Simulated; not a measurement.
Results of a calculation; reference values are marked as such.
The flerovium anion Fl-, configuration [Rn] 5f14 6d10 7s2 7p3.

Code: a radial shooting solver on a logarithmic mesh with Libxc functionals. Model: scalar-relativistic Kohn-Sham, LDA (Slater exchange, Perdew-Wang correlation), spin-unpolarised, spherical densities, point nucleus; hard spherical wall at 10 bohr.

Energy parts (hartree):
total: -49411.5242
kinetic: 68150.4224
electron-nucleus: -134316.7353
Hartree: 17440.6607
exchange-correlation: -685.8720

Orbitals (lengths in bohr, moments of r in powers of bohr; <r^-3> diverges for s and p1/2; r(max) is where P^2 peaks):
orbital	occ.	eigenvalue (hartree)	<r^2>	<1/r>	<r^-3>	r(max)
1s	2	-7487.828	0.0001293	203.3	-	0.004916
2s	2	-1539.354	0.001879	47.69	-	0.03275
2p	6	-1128.558	0.002036	32.15	127100	0.03109
3s	2	-413.9016	0.01234	16.75	-	0.09551
3p	6	-304.9210	0.01527	12.59	33740	0.1055
3d	10	-243.7000	0.01311	11.29	2865	0.08759
4s	2	-119.1731	0.05518	7.268	-	0.2122
4p	6	-84.06784	0.07170	5.736	9872	0.2408
4d	10	-60.81235	0.07742	5.119	792.2	0.2438
4f	14	-39.53326	0.06962	4.753	186.0	0.2048
5s	2	-31.41995	0.2111	3.443	-	0.4218
5p	6	-19.68291	0.2899	2.752	2874	0.4889
5d	10	-11.14889	0.3705	2.352	204.7	0.5372
5f	14	-3.38808	0.5246	1.925	35.87	0.5887
6s	2	-5.85171	0.8556	1.578	-	0.8294
6p	6	-2.62866	1.365	1.197	603.8	1.015
6d	10	-0.40873	2.775	0.8371	26.23	1.295
6f	0	0.29205	45.39	0.1606	0.01064	6.901
7s	2	-0.36787	5.325	0.5924	-	1.873
7p	3	0.06647	18.23	0.3169	31.06	2.999
7d	0	0.20950	40.15	0.1810	0.5069	6.361

The highest occupied level is 7p at 1.809 eV. Summed over all electrons, <r^2> = 118.7 bohr^2, which gives a Langevin (diamagnetic) susceptibility term of -94.1 x 10^-6 cm^3/mol. The pressure on the wall is 0.174 GPa. The density falls to 0.001 e/bohr^3 at r = 5.48 bohr.

Time and hardware: the run behind this took 0.25 s of wall time on one thread (processor not recorded).
